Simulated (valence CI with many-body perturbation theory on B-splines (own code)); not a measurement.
# Which ion has this spectrum?

A relativistic CI+MBPT calculation for an atom or ion with 41 electrons gives these levels (eV):

| J | Parity | E | g |
| --- | --- | --- | --- |
| 5/2 | even | 0.00 | 1.21 |
| 5/2 | even | 121.54 | 1.31 |
| 7/2 | even | 128.85 | 1.17 |
| 3/2 | even | 130.19 | 1.10 |
| 11/2 | even | 130.24 | 1.09 |
| 9/2 | even | 133.83 | 1.12 |
| 5/2 | even | 136.56 | 1.12 |
| 7/2 | even | 139.06 | 1.05 |
| 1/2 | even | 140.08 | 1.68 |
| 3/2 | even | 152.09 | 0.81 |
| 5/2 | even | 249.41 | 1.35 |
| 7/2 | even | 255.67 | 1.21 |
| 11/2 | even | 256.36 | 1.09 |
| 9/2 | even | 257.43 | 1.14 |

The energies are calculated, and their last digits are not significant.

(1) Which is it?
A. Rg70+
B. Mt68+
C. Ds69+
D. Hs67+

## Answers

(1) D. Hs67+, ground level (4d3/2^4 4d5/2) J=5/2.

The run behind this took 3.3 min on one thread of Intel Xeon at 2.3 GHz. The host was shared with other jobs.
